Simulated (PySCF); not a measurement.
## Computed structure and properties of [La(CO3)]+

System: [La(CO3)]+ (singlet); start: template (C2v). Method: PySCF 2.14.0, RKS PBE0, La def2-SVP with ECP46, O def2-SVP, C def2-SVP; non-relativistic Hamiltonian with scalar-relativistic core potentials where named; density fitting; no spin-orbit coupling.

Input of the relaxation:

```python
mol = gto.M(atom='''
La     0.00000     0.00000    -0.89341
O      1.10000    -0.00000     1.41819
O     -1.10000     0.00000     1.41819
C      0.00000     0.00000     2.09819
O      0.00000     0.00000     3.34819''',
    basis={'La': 'def2-SVP', 'O': 'def2-SVP', 'C': 'def2-SVP'},
    ecp={'La': 'def2-SVP'},
    charge=1, spin=0)
mf = dft.RKS(mol, xc='PBE0')
mf.grids.atom_grid = (50, 194)  # f atoms: unpruned, at least (60, 302)
mf = mf.density_fit()  # fitting sets: La def2-universal-JKFIT, O def2-universal-JKFIT, C def2-universal-JKFIT
mf.conv_tol = 1e-08; mf.max_cycle = 55
mf.kernel(dm0)  # dm0: converged density of the start geometry
# quasi-Newton relaxation in Cartesian coordinates to a largest gradient under 0.00045 Eh/bohr, steps kept in the point group
```

Run from Python with OMP_NUM_THREADS=2; the lines above give its settings. Where DIIS fails, smearing, a level shift and second-order steps follow.
It took 18 s on 2 threads of Arm Neoverse V2 (shared host), from the converged density of the start.

Course of the relaxation:

```
step  energy above end (eV)  largest force component within the symmetry (eV/Å)
   0                 2.2661                                               5.973
   1                 1.0624                                               5.668
   2                 0.2687                                               4.272
   3                 0.0561                                               1.674
   4                 0.0061                                               0.689
   5                 0.0006                                               0.180
   6                 0.0000                                               0.068
   7                 0.0000                                               0.004
```

Relaxed geometry (C2v):

```xyz
5

La    0.0000    0.0000   -0.5557
O     1.1030    0.0000    1.2823
O    -1.1030    0.0000    1.2823
C     0.0000    0.0000    2.1021
O     0.0000    0.0000    3.2783
```

```json
{"contact": "La1–O2 (CO3)", "Å": "2.144"}
```

On the finer grid (75, 302):

- HOMO: -12.12 eV
- LUMO: -7.62 eV
- Dipole about the centre of mass: 11.78 D
- Set of Mulliken populations of La1 outside the core potential: s 2.10, p 6.07, d 1.19, f 0.15
- D3(BJ) dispersion energy (not in the energies): -0.088 eV

```json
{"atom": "La1", "Mulliken (e)": "1.49", "Löwdin (e)": "1.30", "spin (e)": "0.00"}
{"atom": "O2", "Mulliken (e)": "-0.42", "Löwdin (e)": "-0.18", "spin (e)": "0.00"}
{"atom": "O3", "Mulliken (e)": "-0.42", "Löwdin (e)": "-0.18", "spin (e)": "0.00"}
{"atom": "C4", "Mulliken (e)": "0.47", "Löwdin (e)": "0.12", "spin (e)": "0.00"}
{"atom": "O5", "Mulliken (e)": "-0.13", "Löwdin (e)": "-0.06", "spin (e)": "0.00"}
```

On the grid (50, 194), as all that follows. Harmonic modes: a minimum; lowest 120 cm⁻¹ (negative: unstable), highest 1999 cm⁻¹, zero-point energy 0.442 eV.

Rigid scan of CO3 along the line from its metal:

distance to the donors' midpoint (Å), energy (eV) and a bar:
```
     1.54      2.043 ##############################
     1.64      0.817 ############
     1.74      0.183 ###
     1.84      0.000 
     1.94      0.147 ##
     2.04      0.529 ########
     2.14      1.067 ################
     2.29      2.039 ##############################
```

One start shape was tried, so this needn't be the lowest isomer.
